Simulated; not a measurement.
Species: Nd. Configuration: [Kr] 4d10 4f4 5s2 5p5 6s2 5d1 (not the ground configuration).

Calculated with a radial shooting solver on a logarithmic mesh with Libxc functionals: Dirac Kohn-Sham, LDA (Slater exchange, VWN5 correlation), spin-unpolarised, spherical densities, point nucleus; open shells fill j = l - 1/2 first.

Energy parts (eV):
total: -261836.68
kinetic: 282332.04
electron-nucleus: -639854.94
Hartree: 101565.40
exchange-correlation: -5879.18

Orbitals (lengths in bohr, moments of r in powers of bohr; r(90%) holds 90 % of the orbital's charge):
[
 {"orbital": "1s1/2", "occ.": "2", "eigenvalue (eV)": "-43322.62", "<r^4>": "1.530e-06", "<1/r>": "66.01", "r(90%)": "0.0427"},
 {"orbital": "2s1/2", "occ.": "2", "eigenvalue (eV)": "-7006.939", "<r^4>": "0.0002485", "<1/r>": "15.62", "r(90%)": "0.156"},
 {"orbital": "2p1/2", "occ.": "2", "eigenvalue (eV)": "-6631.782", "<r^4>": "0.0001553", "<1/r>": "15.61", "r(90%)": "0.139"},
 {"orbital": "2p3/2", "occ.": "4", "eigenvalue (eV)": "-6112.324", "<r^4>": "0.0001968", "<1/r>": "14.03", "r(90%)": "0.147"},
 {"orbital": "3s1/2", "occ.": "2", "eigenvalue (eV)": "-1521.205", "<r^4>": "0.009975", "<1/r>": "5.657", "r(90%)": "0.391"},
 {"orbital": "3p1/2", "occ.": "2", "eigenvalue (eV)": "-1360.687", "<r^4>": "0.009196", "<1/r>": "5.574", "r(90%)": "0.384"},
 {"orbital": "3p3/2", "occ.": "4", "eigenvalue (eV)": "-1257.039", "<r^4>": "0.01099", "<1/r>": "5.177", "r(90%)": "0.402"},
 {"orbital": "3d3/2", "occ.": "4", "eigenvalue (eV)": "-976.5270", "<r^4>": "0.008236", "<1/r>": "5.050", "r(90%)": "0.375"},
 {"orbital": "3d5/2", "occ.": "6", "eigenvalue (eV)": "-954.0970", "<r^4>": "0.008706", "<1/r>": "4.950", "r(90%)": "0.380"},
 {"orbital": "4s1/2", "occ.": "2", "eigenvalue (eV)": "-303.8264", "<r^4>": "0.2538", "<1/r>": "2.354", "r(90%)": "0.874"},
 {"orbital": "4p1/2", "occ.": "2", "eigenvalue (eV)": "-243.2757", "<r^4>": "0.2950", "<1/r>": "2.250", "r(90%)": "0.909"},
 {"orbital": "4p3/2", "occ.": "4", "eigenvalue (eV)": "-220.6713", "<r^4>": "0.3526", "<1/r>": "2.115", "r(90%)": "0.950"},
 {"orbital": "4d3/2", "occ.": "4", "eigenvalue (eV)": "-121.0088", "<r^4>": "0.5359", "<1/r>": "1.895", "r(90%)": "1.06"},
 {"orbital": "4d5/2", "occ.": "6", "eigenvalue (eV)": "-117.0188", "<r^4>": "0.5678", "<1/r>": "1.861", "r(90%)": "1.07"},
 {"orbital": "4f5/2", "occ.": "4", "eigenvalue (eV)": "-4.2770", "<r^4>": "8.470", "<1/r>": "1.271", "r(90%)": "1.88"},
 {"orbital": "4f7/2", "occ.": "0", "eigenvalue (eV)": "-3.8626", "<r^4>": "9.398", "<1/r>": "1.256", "r(90%)": "1.92"},
 {"orbital": "5s1/2", "occ.": "2", "eigenvalue (eV)": "-42.5555", "<r^4>": "8.600", "<1/r>": "0.9109", "r(90%)": "2.11"},
 {"orbital": "5p1/2", "occ.": "2", "eigenvalue (eV)": "-26.1557", "<r^4>": "14.76", "<1/r>": "0.8010", "r(90%)": "2.41"},
 {"orbital": "5p3/2", "occ.": "3", "eigenvalue (eV)": "-22.9934", "<r^4>": "18.42", "<1/r>": "0.7531", "r(90%)": "2.55"},
 {"orbital": "5d3/2", "occ.": "1", "eigenvalue (eV)": "-3.0508", "<r^4>": "218.6", "<1/r>": "0.4546", "r(90%)": "4.69"},
 {"orbital": "5d5/2", "occ.": "0", "eigenvalue (eV)": "-2.8392", "<r^4>": "245.5", "<1/r>": "0.4424", "r(90%)": "4.83"},
 {"orbital": "6s1/2", "occ.": "2", "eigenvalue (eV)": "-3.9934", "<r^4>": "623.8", "<1/r>": "0.3006", "r(90%)": "6.18"}
]

The highest occupied level is 5d3/2 at -3.051 eV. The configuration is held as typed, so some empty levels lie below it. The density falls to 0.001 e/bohr^3 at r = 5.37 bohr. Summed over all electrons, <r^2> = 88.81 bohr^2, which gives a Langevin (diamagnetic) susceptibility term of -70.3 x 10^-6 cm^3/mol.

Run time: the calculation behind this needed 0.22 s of wall time on one thread (processor not recorded).
